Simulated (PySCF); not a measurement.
Isomers of C5H10O2SSi.

All values: PBE0/pcSseg-1 (PySCF) at GFN2-xTB geometries, gas phase, one conformer each.

Question: Rank by HOMO–LUMO gap, highest first.
A. `[CH2:1]=[C:2]([O:3][CH3:4])[SiH2:5][O:6][C:7]([CH3:8])=[S:9]` with C1–C2–O3–C4 -3°, C1–C2–Si5–O6 148°, C2–Si5–O6–C7 -55°, Si5–O6–C7–C8 171°
B. `[CH2:1]=[C:2]1[Si@@H:3]([OH:4])[C@H:5]([CH3:6])[CH2:7][S@:8]1=[O:9]` with C2–Si3–O4–H 49°, C1–C2–Si3–O4 99°, C2–Si3–C5–C6 121°, Si3–C5–C7–S8 -33°, C5–C7–S8–O9 -48°
C. `[OH:1][CH2:2]/[CH:3]=[CH:4]/[Si@H:5]1[O:6][CH2:7][CH2:8][S:9]1` with H–O1–C2–C3 55°, O1–C2–C3–C4 5°, C3–C4–Si5–O6 144°, C4–Si5–O6–C7 138°, Si5–O6–C7–C8 -40°, O6–C7–C8–S9 45°, C7–C8–S9–Si5 -28°
D. `[CH3:1][C:2](=[S:3])[SiH:4]1[O:5][CH2:6][CH2:7][CH2:8][O:9]1` with C1–C2–Si4–O5 55°, C2–Si4–O5–C6 -147°, Si4–O5–C6–C7 47°, O5–C6–C7–C8 -61°, C6–C7–C8–O9 61°
E. `[CH3:1][O:2]/[CH:3]=[CH:4]/[Si@@H:5]1[O:6][CH2:7][CH2:8][S:9]1` with C1–O2–C3–C4 0°, C3–C4–Si5–O6 8°, C4–Si5–O6–C7 -135°, Si5–O6–C7–C8 39°, O6–C7–C8–S9 -45°, C7–C8–S9–Si5 30°
F. `[O:1]=[S@@:2]1[CH:3]=[CH:4][CH2:5][CH2:6][C@H:7]1[O:8][SiH3:9]` with C6–C7–O8–Si9 160°, O1–S2–C3–C4 -134°, C3–C4–C5–C6 -7°, C4–C5–C6–C7 46°, C5–C6–C7–O8 165°

Answer: E (6.53 eV), C (6.11 eV), F (5.96 eV), B (5.81 eV), A (5.08 eV), D (3.90 eV).

Question: Rank by dipole moment, lowest first.
A. `[CH3:1][S:2][Si@H:3]([O:4][CH:5]=[O:6])[CH:7]1[CH2:8][CH2:9]1` with C1–S2–Si3–O4 177°, S2–Si3–O4–C5 172°, Si3–O4–C5–O6 -2°, S2–Si3–C7–C8 -166°
B. `[CH2:1]=[C:2]1[Si@@H:3]([OH:4])[C@H:5]([CH3:6])[CH2:7][S@:8]1=[O:9]` with C2–Si3–O4–H 49°, C1–C2–Si3–O4 99°, C2–Si3–C5–C6 121°, Si3–C5–C7–S8 -33°, C5–C7–S8–O9 -48°
C. `[OH:1][CH2:2]/[CH:3]=[CH:4]/[Si@H:5]1[O:6][CH2:7][CH2:8][S:9]1` with H–O1–C2–C3 55°, O1–C2–C3–C4 5°, C3–C4–Si5–O6 144°, C4–Si5–O6–C7 138°, Si5–O6–C7–C8 -40°, O6–C7–C8–S9 45°, C7–C8–S9–Si5 -28°
D. `[CH3:1][C:2](=[S:3])[SiH:4]1[O:5][CH2:6][CH2:7][CH2:8][O:9]1` with C1–C2–Si4–O5 55°, C2–Si4–O5–C6 -147°, Si4–O5–C6–C7 47°, O5–C6–C7–C8 -61°, C6–C7–C8–O9 61°
E. `[CH3:1][O:2]/[CH:3]=[CH:4]/[Si@@H:5]1[O:6][CH2:7][CH2:8][S:9]1` with C1–O2–C3–C4 0°, C3–C4–Si5–O6 8°, C4–Si5–O6–C7 -135°, Si5–O6–C7–C8 39°, O6–C7–C8–S9 -45°, C7–C8–S9–Si5 30°
F. `[CH2:1]=[C:2]([O:3][CH3:4])[SiH2:5][O:6][C:7]([CH3:8])=[S:9]` with C1–C2–O3–C4 -3°, C1–C2–Si5–O6 148°, C2–Si5–O6–C7 -55°, Si5–O6–C7–C8 171°

Answer: E (1.37 D), C (1.71 D), F (1.92 D), A (2.08 D), B (3.62 D), D (4.17 D).

Question: Rank by the highest Hirshfeld charge on any atom, highest value first.
A. `[CH2:1]=[C:2]1[Si@@H:3]([OH:4])[C@H:5]([CH3:6])[CH2:7][S@:8]1=[O:9]` with C2–Si3–O4–H 49°, C1–C2–Si3–O4 99°, C2–Si3–C5–C6 121°, Si3–C5–C7–S8 -33°, C5–C7–S8–O9 -48°
B. `[SiH3:1][O:2][C:3](=[S:4])[O:5][CH2:6][CH:7]1[CH2:8][CH2:9]1` with Si1–O2–C3–S4 179°, O2–C3–O5–C6 179°, C3–O5–C6–C7 180°, O5–C6–C7–C8 83°
C. `[CH3:1][O:2]/[CH:3]=[CH:4]/[Si@@H:5]1[O:6][CH2:7][CH2:8][S:9]1` with C1–O2–C3–C4 0°, C3–C4–Si5–O6 8°, C4–Si5–O6–C7 -135°, Si5–O6–C7–C8 39°, O6–C7–C8–S9 -45°, C7–C8–S9–Si5 30°
D. `[CH3:1][CH2:2][S:3][C@@H:4]1[CH2:5][Si@H:6]1[C:7](=[O:8])[OH:9]` with C1–C2–S3–C4 69°, C2–S3–C4–C5 145°, C5–Si6–C7–O8 -151°, Si6–C7–O9–H -179°
E. `[CH3:1][Si@@H:2]1[CH:3]=[CH:4][O:5][C@H:6]1[S@@:7]([CH3:8])=[O:9]` with O5–C6–S7–C8 46°
F. `[CH3:1][C:2](=[S:3])[SiH:4]1[O:5][CH2:6][CH2:7][CH2:8][O:9]1` with C1–C2–Si4–O5 55°, C2–Si4–O5–C6 -147°, Si4–O5–C6–C7 47°, O5–C6–C7–C8 -61°, C6–C7–C8–O9 61°

Answer: F (+0.442 e), A (+0.407 e), B (+0.395 e), C (+0.383 e), E (+0.353 e), D (+0.315 e).

All values together:

```csv
SMILES,μ (D),HOMO (eV),LUMO (eV),lowest IAO charge (e),highest IAO charge (e),lowest Hirshfeld charge (e),highest Hirshfeld charge (e)
CS[Si@H](OC=O)C1CC1,2.08,-6.92,-0.13,-0.569 (O),+1.036 (Si),-0.239 (O),+0.387 (Si)
[SiH3]OC(=S)OCC1CC1,4.28,-6.45,-0.69,-0.533 (O),+0.855 (Si),-0.219 (S),+0.395 (Si)
C=C(OC)[SiH2]OC(C)=S,1.92,-6.39,-1.31,-0.534 (O),+0.982 (Si),-0.167 (O),+0.389 (Si)
CC(=S)[SiH]1OCCCO1,4.17,-6.26,-2.36,-0.654 (O),+1.317 (Si),-0.235 (O),+0.442 (Si)
CC[Si]1(OC=O)CSC1,1.70,-6.38,-0.47,-0.648 (C),+1.247 (Si),-0.240 (O),+0.460 (Si)
C=C1[C@@H](O)[C@H]([SiH3])C[S@]1=O,2.21,-6.72,-0.93,-0.904 (O),+1.075 (S),-0.373 (O),+0.321 (S)
C=C1[Si@@H](O)[C@H](C)C[S@]1=O,3.62,-6.87,-1.06,-0.912 (O),+1.117 (Si),-0.347 (O),+0.407 (Si)
O=[S@@]1C=CCC[C@H]1O[SiH3],4.08,-6.68,-0.72,-0.905 (O),+1.067 (S),-0.352 (O),+0.360 (Si)
C[Si@@H]1C=CO[C@H]1[S@@](C)=O,2.83,-6.57,-0.14,-0.906 (O),+1.084 (S),-0.358 (O),+0.353 (Si)
CCS[C@@H]1C[Si@H]1C(=O)O,1.37,-6.26,-1.12,-0.500 (C),+0.712 (Si),-0.267 (O),+0.315 (Si)
OC/C=C/[Si@H]1OCCS1,1.71,-6.76,-0.65,-0.642 (O),+1.059 (Si),-0.233 (O),+0.383 (Si)
CO/C=C/[Si@@H]1OCCS1,1.37,-6.59,-0.05,-0.645 (O),+1.069 (Si),-0.227 (O),+0.383 (Si)
```

Conformers: `[CH3:1][S:2][Si@H:3]([O:4][CH:5]=[O:6])[CH:7]1[CH2:8][CH2:9]1` with C1–S2–Si3–O4 177°, S2–Si3–O4–C5 172°, Si3–O4–C5–O6 -2°, S2–Si3–C7–C8 -166°; `[SiH3:1][O:2][C:3](=[S:4])[O:5][CH2:6][CH:7]1[CH2:8][CH2:9]1` with Si1–O2–C3–S4 179°, O2–C3–O5–C6 179°, C3–O5–C6–C7 180°, O5–C6–C7–C8 83°; `[CH2:1]=[C:2]([O:3][CH3:4])[SiH2:5][O:6][C:7]([CH3:8])=[S:9]` with C1–C2–O3–C4 -3°, C1–C2–Si5–O6 148°, C2–Si5–O6–C7 -55°, Si5–O6–C7–C8 171°; `[CH3:1][C:2](=[S:3])[SiH:4]1[O:5][CH2:6][CH2:7][CH2:8][O:9]1` with C1–C2–Si4–O5 55°, C2–Si4–O5–C6 -147°, Si4–O5–C6–C7 47°, O5–C6–C7–C8 -61°, C6–C7–C8–O9 61°; `[CH3:1][CH2:2][Si:3]1([O:4][CH:5]=[O:6])[CH2:7][S:8][CH2:9]1` with C1–C2–Si3–O4 48°, C2–Si3–O4–C5 45°, Si3–O4–C5–O6 2°, C2–Si3–C7–S8 109°, Si3–C7–S8–C9 10°, C7–S8–C9–Si3 -10°, C2–Si3–C9–S8 -108°; `[CH2:1]=[C:2]1[C@@H:3]([OH:4])[C@H:5]([SiH3:6])[CH2:7][S@:8]1=[O:9]` with C2–C3–O4–H 59°, C1–C2–C3–O4 30°, C2–C3–C5–Si6 169°, C3–C5–C7–S8 -49°, C5–C7–S8–O9 -72°; `[CH2:1]=[C:2]1[Si@@H:3]([OH:4])[C@H:5]([CH3:6])[CH2:7][S@:8]1=[O:9]` with C2–Si3–O4–H 49°, C1–C2–Si3–O4 99°, C2–Si3–C5–C6 121°, Si3–C5–C7–S8 -33°, C5–C7–S8–O9 -48°; `[O:1]=[S@@:2]1[CH:3]=[CH:4][CH2:5][CH2:6][C@H:7]1[O:8][SiH3:9]` with C6–C7–O8–Si9 160°, O1–S2–C3–C4 -134°, C3–C4–C5–C6 -7°, C4–C5–C6–C7 46°, C5–C6–C7–O8 165°; `[CH3:1][Si@@H:2]1[CH:3]=[CH:4][O:5][C@H:6]1[S@@:7]([CH3:8])=[O:9]` with O5–C6–S7–C8 46°; `[CH3:1][CH2:2][S:3][C@@H:4]1[CH2:5][Si@H:6]1[C:7](=[O:8])[OH:9]` with C1–C2–S3–C4 69°, C2–S3–C4–C5 145°, C5–Si6–C7–O8 -151°, Si6–C7–O9–H -179°; `[OH:1][CH2:2]/[CH:3]=[CH:4]/[Si@H:5]1[O:6][CH2:7][CH2:8][S:9]1` with H–O1–C2–C3 55°, O1–C2–C3–C4 5°, C3–C4–Si5–O6 144°, C4–Si5–O6–C7 138°, Si5–O6–C7–C8 -40°, O6–C7–C8–S9 45°, C7–C8–S9–Si5 -28°; `[CH3:1][O:2]/[CH:3]=[CH:4]/[Si@@H:5]1[O:6][CH2:7][CH2:8][S:9]1` with C1–O2–C3–C4 0°, C3–C4–Si5–O6 8°, C4–Si5–O6–C7 -135°, Si5–O6–C7–C8 39°, O6–C7–C8–S9 -45°, C7–C8–S9–Si5 30°.

Time and hardware: 12 timed runs behind this (PBE0/pcSseg-1 NMR shielding; inputs of 19 atoms) took 41 s to 1.7 min of wall time each (median 80 s), on one thread of various Arm Neoverse and Intel Xeon processors (where recorded). Some hosts were shared, so the times are rough.
